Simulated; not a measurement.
The numbers below are computed, except where a source is named.
Task: These are the eigenvalues of the occupied orbitals of an atom or ion with whole-number occupations (eV). Code: a radial shooting solver on a logarithmic mesh with Libxc functionals. Model: Dirac Kohn-Sham, PBEsol, spin-unpolarised, spherical densities, finite nucleus; Fermi nuclear charge, rms radius of each element as measured or else 0.836 A^(1/3) + 0.57 fm.

| orbital | eigenvalue |
|---|---|
| 1s1/2 | -205829.8 |
| 2s1/2 | -42386.31 |
| 2p1/2 | -41447.56 |
| 2p3/2 | -28806.01 |
| 3s1/2 | -11431.81 |
| 3p1/2 | -10941.79 |
| 3p3/2 | -7871.098 |
| 3d3/2 | -7073.483 |
| 3d5/2 | -6567.727 |
| 4s1/2 | -3312.282 |
| 4p1/2 | -3065.266 |
| 4p3/2 | -2182.549 |
| 4d3/2 | -1792.259 |
| 4d5/2 | -1654.144 |
| 4f5/2 | -1142.915 |
| 4f7/2 | -1101.914 |
| 5s1/2 | -885.4464 |
| 5p1/2 | -772.3205 |
| 5p3/2 | -514.2648 |
| 5d3/2 | -347.9971 |
| 5d5/2 | -312.2042 |
| 6s1/2 | -174.2614 |
| 6p1/2 | -131.6499 |
| 5f5/2 | -114.3164 |
| 5f7/2 | -106.3756 |
| 6p3/2 | -74.1281 |
| 6d3/2 | -24.2653 |
| 6d5/2 | -19.3234 |
| 7s1/2 | -18.1199 |
| 7p1/2 | -8.5684 |
| 7p3/2 | -3.3242 |

Which element is it, and in what charge state? The configuration may be excited. Open shells, if any, are shared by 2j + 1.

Result: Z = 115, moscovium, charge 0: Mc in [Rn] 5f14 6d10 7s2 7p3. The list shows which subshells hold electrons but not how many an open one holds; the 1s level, -7564.1 hartree, gives Z - s = 123.0 by -(Z - s)^2/2, which with screening and relativity narrows Z to a few neighbours, and the depths of the outer levels then fix element, charge and occupations together.

Run time: the calculation behind this took 0.29 s of wall time on one thread (processor not recorded).
